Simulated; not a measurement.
Two structures, one formula

The two ends of one reaction step of CH₇BN₂, closed shell (PBE0-D4/def2-TZVP).

A:

```csv
atom,x (Å),y (Å),z (Å)
B1,0.3176,-0.7170,0.3768
N2,1.6304,-1.2315,0.4424
N3,-0.0034,0.4783,-0.2926
C4,-1.3184,1.0563,-0.3942
H5,0.7175,1.0102,-0.7534
H6,-0.5656,-1.3257,0.9161
H7,1.8393,-2.0852,0.9242
H8,2.4352,-0.7981,0.0252
H9,-2.0297,0.4142,0.1263
H10,-1.6518,1.1476,-1.4344
H11,-1.3711,2.0509,0.0635
```

B:

B1  (0.080, -0.628, 0.236)
N2  (1.683, -0.848, 0.273)
N3  (-0.187, 0.588, -0.217)
C4  (-1.503, 1.125, -0.383)
H5  (2.003, 0.056, -0.079)
H6  (-0.531, -1.593, 0.619)
H7  (2.058, -1.010, 1.203)
H8  (2.014, -1.593, -0.334)
H9  (-2.320, 0.442, -0.100)
H10  (-1.672, 1.420, -1.427)
H11  (-1.625, 2.041, 0.209)
(Å)

Computed with an electronic-structure code (basis: def2-TZVPP); correlated methods freeze the cores. B3LYP uses VWN-RPA correlation.

(1) Which structure is lower at CCSD(T), and by how much? (An estimate is asked for; the value comes from the calculation.)

No T1 diagnostic of these runs exceeds 0.013.

## Answers

(1) Computed: A, by 45.51 kcal/mol (electronic energy, against the other). By their contacts, A is CH₇BN₂ ([CH3][NH][BH][NH2]) and B is CH₇BN₂ ([CH3][N][BH][NH3]).

All methods give the same order:

| method | E(B) − E(A) (kcal/mol) |
| --- | --- |
| SPW92 | 44.52 |
| PBE-D4 | 43.69 |
| BLYP-D4 | 43.92 |
| r2SCAN-D4 | 46.06 |
| B97M-V | 45.93 |
| PBE0-D4 | 46.85 |
| B3LYP-D4 | 46.66 |
| r2SCAN0-D4 | 48.21 |
| BHLYP-D4 | 50.07 |
| CAM-B3LYP-D4 | 48.38 |
| wB97X-V | 48.14 |
| wB97M-V | 46.91 |
| B2PLYP | 46.25 |
| PBE-QIDH | 47.75 |
| RPA on PBE | 44.89 |
| HF | 53.69 |
| MP2 | 45.45 |
| CCSD | 47.19 |
| CCSD(T) | 45.51 |

Labels in which every atom is bracketed show which atoms are joined, not bond orders.

For scale, one of the runs: CCSD(T)/def2-TZVPP, 222 basis functions, launched by `dft run in.yaml --threads 4 --pin off --events-out ev --progress --plain --max-ram 9574MiB`. The run took 52 s on 4 CPU threads of an Arm Neoverse V1 (shared host), with 3.7 GiB of host memory at its peak.
